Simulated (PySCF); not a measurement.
Atom-mapped SMILES (the numbers label the heavy atoms): `[N:1]#[C:2][c:3]1[cH:4][p:5][c:6]([Cl:7])[cH:8][p:9]1`. Each H is labelled by its parent atom.

Geometry: PBE0-D3(BJ)/def2-SVP; GIAO absolute shieldings from PySCF, gas phase, non-relativistic, averaged over equivalent atoms.

At B3LYP/pcSseg-1 (184 basis functions, 16 s wall time on 1 thread of an AMD EPYC 9R14, shared host):
```tsv
atoms	σ (ppm)
N1	-72.4
C6	-12.0
C4	0.9
C8	11.9
C3	29.9
C2	55.7
P9	8.3
P5	46.0
Cl7	568.1
H(C4)	21.96
H(C8)	22.10
```

Q: Predict the values at PBE0/pcSseg-1 on the same geometry.

A: 
| atoms | σ at PBE0/pcSseg-1 | change |
| --- | --- | --- |
| N1 | -69.4 | +3.0 |
| C6 | -3.3 | +8.7 |
| C4 | 7.6 | +6.7 |
| C8 | 18.7 | +6.8 |
| C3 | 36.7 | +6.8 |
| C2 | 60.0 | +4.3 |
| P9 | 29.5 | +21.2 |
| P5 | 67.8 | +21.8 |
| Cl7 | 585.5 | +17.4 |
| H(C4) | 21.67 | -0.29 |
| H(C8) | 21.83 | -0.27 |

The largest change is at P5 (phosphorus bonded to 2 C, in a 6-membered ring). Cost: 184 basis functions, 20 s wall time on 1 thread of an AMD EPYC 9R14, shared host. The order of the carbon signals is the same at both levels.

Carbons that carry Cl, above all several Cl atoms, come out too deshielded, partly because spin–orbit coupling is missing.
